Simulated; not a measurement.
Results of a calculation; reference values are marked as such.
Problem. The table gives one normalised radial function P(r) = r R(r) (large component) of Lr10+ in [Rn] 5f7 (r in bohr). Code: a radial shooting solver on a logarithmic mesh with Libxc functionals. Model: Dirac Kohn-Sham, exchange-only PBE, spin-unpolarised, spherical densities, finite nucleus; open shells fill j = l - 1/2 first; Fermi nuclear charge, rms radius 5.95 fm (estimated from 0.836 A^(1/3) + 0.57 fm).

| r | P |
|---|---|
| 0.0006522 | 0.0011 |
| 0.0008699 | 0.0019 |
| 0.001151 | 0.0031 |
| 0.001535 | 0.0052 |
| 0.002048 | 0.0086 |
| 0.002731 | 0.0142 |
| 0.003613 | 0.0228 |
| 0.004819 | 0.0363 |
| 0.006428 | 0.0568 |
| 0.008573 | 0.0860 |
| 0.01143 | 0.1247 |
| 0.01513 | 0.1689 |
| 0.02018 | 0.2115 |
| 0.02691 | 0.2303 |
| 0.0359 | 0.1940 |
| 0.0475 | 0.0792 |
| 0.06335 | -0.1106 |
| 0.08449 | -0.2831 |
| 0.1127 | -0.2771 |
| 0.1503 | -0.0013 |
| 0.1989 | 0.3493 |
| 0.2652 | 0.3789 |
| 0.3538 | -0.0999 |
| 0.4718 | -0.5900 |
| 0.6243 | -0.4065 |
| 0.8327 | 0.4046 |
| 1.111 | 1.0328 |
| 1.481 | 0.9498 |
| 1.976 | 0.4658 |
| 2.614 | 0.1239 |
| 3.486 | 0.0140 |

Which n and l does it have? It may be an empty orbital.

Solution. n = 6, l = 1: the number of nodes gives n - l - 1 = 4, the rise at small r points to l (this Dirac orbital starts outside the nucleus as r^gamma with gamma = sqrt((l + 1)^2 - (Z/c)^2) = 1.85; the j = 3/2 orbital of l + 1 starts with the same power, but with a smaller coefficient, and then steepens), and the extent must fit the shell. The curve is that of 6p3/2; the two j differ most near the nucleus, where j = l - 1/2 has the larger amplitude, and in heavy atoms j = l - 1/2 is also the more compact. 6p3/2: eigenvalue -168.69 eV, 4 radial nodes at r = 0.0540, 0.150, 0.337, 0.730 bohr, <r> = 1.30 bohr, 90 % of the charge inside 1.82 bohr.

The calculation behind this took 0.17 s on one thread (processor not recorded).
